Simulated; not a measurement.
Consider the redistribution: `[F][Ge][F]` + `CC(C)(C)[O][Ge][Cl]` → `CC(C)(C)[O][Ge][F]` + `[F][Ge][Cl]`.

Calculated with an electronic-structure code (gas phase, PBE0-D4/def2-TZVP geometries, no zero-point term in ΔE). CCSD(T)/CBS adds triple-zeta CCSD(T) − MP2 to the extrapolated MP2 energy (def2 sets, frozen cores). DFT in def2-TZVPP. B3LYP here is the variant with VWN-RPA as its local correlation; programs differ in this. For Ge outer-core shells are correlated without core-valence functions, which leaves a few kJ/mol of doubt a bond. Scalar relativity is left out up to krypton. One conformer a species, not always the lowest.

(1) Is it downhill or uphill in electronic energy at CCSD(T)/CBS, and by how much? (An estimate is asked.)

(2) What do these levels give: B3LYP-D4, ωB97X-V, HF/def2-TZVPP, MP2/def2-TZVPP, CCSD(T)/def2-TZVPP, HF/CBS(def2)? (Estimate.)

Largest T1 diagnostic among the species: 0.015.

Answers

(1) The program gave: Nearly level: ΔE = +0.7 kcal/mol.

(2) Computed: B3LYP-D4 0.7, ωB97X-V 0.3, HF/def2-TZVPP -0.3, MP2/def2-TZVPP 1.2, CCSD(T)/def2-TZVPP 0.7, HF/CBS(def2) -0.3 kcal/mol.

Leaving LDA and LC-ωPBE aside and taking each functional with its dispersion term where it has one, the values, not all of them listed here, spread over 0.6 kcal/mol, from r2SCAN-D4 to BLYP-D4. The D4 term adds +0.9 kcal/mol with B3LYP and +0.5 kcal/mol with PBE0; it sums over pairs of atoms, weighted by their polarisabilities, and B3LYP, whose exchange is more repulsive, gets the larger term.

Wall-clock times of runs on species here (3 to 16 atoms): BLYP-D4/def2-TZVPP single point (4 runs), 0.4 to 7 s each on 2 to 4 threads, plus one NVIDIA H100 GPU for 2 of the runs; PBE0-D4/def2-TZVP vibrational analysis (4 runs), 3.8 s to 2.3 min each on 2 to 4 threads, plus one NVIDIA H100 GPU for 2 of the runs. The processor was AMD EPYC 7R13 (where recorded). Some hosts and some GPUs were shared, and the program was a development build.
